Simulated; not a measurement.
Species: Hg3+. Configuration: [Xe] 4f14 5d9. Method: scalar-relativistic Kohn-Sham, LDA (Slater exchange, Perdew-Zunger correlation), spin-unpolarised, spherical densities, finite nucleus; Fermi nuclear charge, rms radius 5.4648 fm; computed with a radial shooting solver on a logarithmic mesh with Libxc functionals.

Unscreened Slater integrals over Kohn-Sham orbitals (eV). Empty in this configuration: 6s.

F0(5d,5d): 17.721
F2(5d,5d): 9.2457
F4(5d,5d): 6.1494
F0(5d,5p): 20.019
F2(5d,5p): 9.9910
G1(5d,5p): 12.081
G3(5d,5p): 7.4943
F0(5d,4f): 22.887
F2(5d,4f): 5.4141
F4(5d,4f): 2.5256
G1(5d,4f): 1.6962
G3(5d,4f): 1.6376
G5(5d,4f): 1.3218
F0(5d,5s): 20.842
G2(5d,5s): 7.9602
F0(5d,6s): 12.895
G2(5d,6s): 3.0417
F0(5p,5p): 23.704
F2(5p,5p): 12.770
F0(5p,4f): 29.246
F2(5p,4f): 9.0628
G2(5p,4f): 3.3325
G4(5p,4f): 2.8568
F0(5p,5s): 25.229
G1(5p,5s): 16.807
F0(5p,6s): 13.547
G1(5p,6s): 1.1216
F0(4f,4f): 51.550
F2(4f,4f): 25.716
F4(4f,4f): 16.400
F6(4f,4f): 11.878
F0(4f,5s): 32.715
G3(4f,5s): 4.3655
F0(4f,6s): 14.472
G3(4f,6s): 0.44676
F0(5s,5s): 27.192
F0(5s,6s): 13.771
G0(5s,6s): 0.63397
F0(6s,6s): 11.071

Derived for the open shells (J is the average intra-shell exchange parameter used in DFT+U). 5d: Racah B = F2/49 - 5 F4/441 = 0.1190 eV, C = 35 F4/441 = 0.4880 eV, C/B = 4.10, F4/F2 = 0.665, J = (F2 + F4)/14 = 1.100 eV.

Cost: the run behind this took 0.19 s (wall time) on one thread (processor not recorded).
